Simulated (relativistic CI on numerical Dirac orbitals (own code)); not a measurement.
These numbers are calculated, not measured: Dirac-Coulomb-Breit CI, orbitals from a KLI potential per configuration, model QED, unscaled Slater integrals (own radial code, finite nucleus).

Configurations in the expansion (outside the closed core [Ar] 3d10): 4s2 4p6 4d10 4f, 4s2 4p6 4d9 4f2, 4s2 4p5 4d10 4f2, 4s2 4p6 4d10 5s, 4s2 4p6 4d10 5p, 4s2 4p6 4d9 4f 5s, 4s 4p6 4d10 4f2, 4s2 4p6 4d10 5d, 4s2 4p6 4d9 4f 5p, 4s2 4p6 4d10 5f, 4s2 4p6 4d10 5g, 4s2 4p5 4d10 4f 5s, 4s2 4p6 4d10 6s, 4s2 4p6 4d9 4f 5f, 4s2 4p6 4d10 6p, 4s2 4p6 4d10 6d, 4s2 4p6 4d10 6f, 4s 4p6 4d10 5s2, 4s2 4p6 4d10 7s, 4s2 4p6 4d10 7d, 4s2 4p6 4d10 8s, 4s 4p6 4d10 4f 5p. Double excitations out of closed p, d and f shells are left out; levels of such configurations are missing from the list, as are those of other unlisted configurations, and high levels can miss mixing partners.

At this charge energies of transitions that change n are usually good to better than 1 %, and those within a shell (Δn = 0) to a few per cent.

Outline of the computed level scheme of Mc LXIX. Lowest level of each configuration: 4s2 4p6 4d10 4f 2F°_5/2 at 0.000 eV; 4s2 4p6 4d9 4f2 4G_5/2 at 399.484 eV.

Some strong electric-dipole decays among the lowest 45 levels: 4s2 4p6 4d9 4f2 2D_3/2 → 4s2 4p6 4d10 4f 2F°_5/2 (2.9e+12 s⁻¹); 4s2 4p6 4d9 4f2 4G_5/2 → 4s2 4p6 4d10 4f 2F°_5/2 (2.1e+12 s⁻¹); 4s2 4p6 4d9 4f2 4G_9/2 → 4s2 4p6 4d10 4f 2F°_7/2 (2.1e+10 s⁻¹); 4s2 4p6 4d9 4f2 4F_5/2 → 4s2 4p6 4d10 4f 2F°_5/2 (1.9e+10 s⁻¹); 4s2 4p6 4d9 4f2 4P_3/2 → 4s2 4p6 4d10 4f 2F°_5/2 (1.9e+10 s⁻¹); 4s2 4p6 4d9 4f2 2D_5/2 → 4s2 4p6 4d10 4f 2F°_5/2 (1.7e+10 s⁻¹); 4s2 4p6 4d9 4f2 4F_3/2 → 4s2 4p6 4d10 4f 2F°_5/2 (1.6e+10 s⁻¹); 4s2 4p6 4d9 4f2 4G_7/2 → 4s2 4p6 4d10 4f 2F°_5/2 (1.3e+10 s⁻¹).

LS names give the leading component of a level, which can be under half, so a name can repeat, a term be missing and a line seem to break the LS rules.

Run time: the run behind this took 3.4 s on one thread of AMD EPYC 7R43 (Zen 3). The host was shared, so the time is rough.
